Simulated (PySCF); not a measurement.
## Electric field gradients and quadrupole coupling constants

Compound: C6H3O2 (charge -1).
Structure used (GFN2-xTB), in Å, numbered top down from 1:
```
atom  x, y, z in Å
C1    -2.1952    2.0951    0.3912
C2    -1.1479    1.0995    0.2799
C3    -0.2767    0.2676    0.1870
C4     0.7043   -0.6696    0.0858
C5     1.5777   -1.5073   -0.0053
C6     2.6722   -2.5506   -0.1211
O7     3.8046   -2.0842   -0.2967
O8     2.2774   -3.7189   -0.0240
H9    -3.1772    1.6158    0.4091
H10   -2.0739    2.6729    1.3107
H11   -2.1599    2.7825   -0.4576
```

Field gradients from the PBE0/pcSseg-1 density (PySCF, non-relativistic), principal values in atomic units, ordered |Vxx| ≤ |Vyy| ≤ |Vzz|:

| atom | Vxx | Vyy | Vzz |
| --- | --- | --- | --- |
| O7 | 0.4265 | 0.9174 | -1.3439 |
| O8 | 0.4284 | 0.9173 | -1.3458 |

Question: Find the asymmetry η = (Vxx − Vyy)/Vzz and the couplings χ = eQV/h (234.96 MHz × Q in barn × V in au), with Q(17O) = −0.0256 b.

Answer: 
| atom | environment | nucleus | η | χzz (MHz) | χxx (MHz) | χyy (MHz) |
| --- | --- | --- | --- | --- | --- | --- |
| O7 | carboxylate oxygen | 17O | 0.37 | 8.08 | -2.57 | -5.52 |
| O8 | carboxylate oxygen | 17O | 0.36 | 8.09 | -2.58 | -5.52 |

Question: What is Vzz at O8 in SI units (1 au = 9.71736 × 10²¹ V/m²)?

Answer: -1.3458 au = -13.077 × 10²¹ V/m².

Question: And the gradient at the other heavy atoms, for which no coupling is worked out here?

Answer: 
```csv
atom,environment,Vzz (au),η
C1,propargylic carbon,0.092,0.02
C2,alkyne carbon,-0.185,0.45
C3,alkyne carbon,-0.239,0.05
C4,alkyne carbon,0.146,0.78
C5,alkyne carbon,-0.445,0.17
C6,carboxylate carbon,-0.342,0.72
```

Question: What couplings would deuterons (Q(2H) = 0.00286 b) have in place of the hydrogens, at this geometry?

Answer: 
```
atom  bonded to  bond length (Å)  Vzz (au)     η  χzz (kHz)
  H9         C1            1.093    0.3064  0.01        206
 H10         C1            1.093    0.3069  0.02        206
 H11         C1            1.093    0.3067  0.02        206
```

Isolated species at its GFN2-xTB geometry, gas phase. The pcSseg-1 basis has no diffuse functions, a weakness for an anion. GFN2-xTB bond lengths can be off by several hundredths of an ångström, more for odd bonds, and the gradients follow them. These gradients aren't converged with respect to the basis.

Cost: the PBE0/pcSseg-1 NMR shielding run behind this (11 atoms in its input) took 22 s on one thread of Arm Neoverse V1, with a peak memory of 0.83 GiB. The host was shared, so the time is rough.
